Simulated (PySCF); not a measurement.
Unrelated species, one level of theory. Level of theory: TDDFT CAM-B3LYP/def2-SVPD, vertical, gas phase, core orbitals frozen in the response in PySCF. Geometries: GFN2-xTB; one conformer of each isolated species. Triplets are in the Tamm–Dancoff approximation. 'Strongest' means the level of largest summed f among the lowest 8 singlets; it needn't be the same kind of state in each.

Task: Rank by computed HOMO energy, lowest first.
A. `C1[SiH2][Si]([SiH3])(S1)[SiH3]`
B. `C=CC[SiH2]S`
C. `F[C@@H]([SiH3])[C@@H]1CCN1`
D. `C[SiH2]N1CC(F)C1`

Result: B (-8.45 eV), C (-8.22 eV), D (-7.89 eV), A (-7.76 eV).

```json
{"SMILES": "C=CC[SiH2]S", "HOMO (eV)": "-8.45", "LUMO (eV)": "0.79", "gap (eV)": "9.24", "f (S1)": "0.013", "strongest (eV)": "6.61", "f (strongest)": "0.09", "S1 mainly": "H→L (40%)"}
{"SMILES": "F[C@@H]([SiH3])[C@@H]1CCN1", "HOMO (eV)": "-8.22", "LUMO (eV)": "1.19", "gap (eV)": "9.41", "f (S1)": "0.001", "strongest (eV)": "7.65", "f (strongest)": "0.04", "S1 mainly": "H→L (75%)"}
{"SMILES": "C[SiH2]N1CC(F)C1", "HOMO (eV)": "-7.89", "LUMO (eV)": "1.19", "gap (eV)": "9.08", "f (S1)": "0.008", "strongest (eV)": "7.45", "f (strongest)": "0.06", "S1 mainly": "H→L+1 (77%)"}
{"SMILES": "[SiH3][Si]1([SiH3])[SiH2]CS1", "HOMO (eV)": "-7.76", "LUMO (eV)": "-0.08", "gap (eV)": "7.68", "f (S1)": "0.001", "strongest (eV)": "5.98", "f (strongest)": "0.06", "S1 mainly": "H→L (74%)"}
```

H and L stand for HOMO and LUMO.

- `C=CC[SiH2]S`: Löwdin shares by element: HOMO sulfur 62%, silicon 10%, carbon 6% or more, hydrogen 6% or more (atoms not listed hold the other 16%); LUMO carbon 38% or more, sulfur 12%, silicon 10% (atoms not listed hold the other 40%).
- `F[C@@H]([SiH3])[C@@H]1CCN1`: Löwdin shares by element: HOMO nitrogen 55%, carbon 18% or more, hydrogen 4% or more (atoms not listed hold the other 23%); LUMO hydrogen 22% or more, carbon 14% or more, silicon 12% (atoms not listed hold the other 53%).
- `C[SiH2]N1CC(F)C1`: Löwdin shares by element: HOMO nitrogen 55%, carbon 17% or more, silicon 8% (atoms not listed hold the other 21%); LUMO silicon 22%, carbon 18% or more, hydrogen 14% or more (atoms not listed hold the other 45%).
- `[SiH3][Si]1([SiH3])[SiH2]CS1`: Löwdin shares by element: HOMO sulfur 61%, silicon 15% or more, carbon 9%; LUMO silicon 54% or more, sulfur 13% (atoms not listed hold the other 33%).

Without π bonds the low states are Rydberg-like; a valence basis with one diffuse set may place them up to an eV too high.

Time and hardware: 4 timed runs behind this (TDDFT CAM-B3LYP/def2-SVPD; inputs of 13 to 17 atoms) took 37 s to 2.1 min of wall time each, on one thread of various Arm Neoverse and Intel Xeon processors. The hosts were shared, so the times are rough.
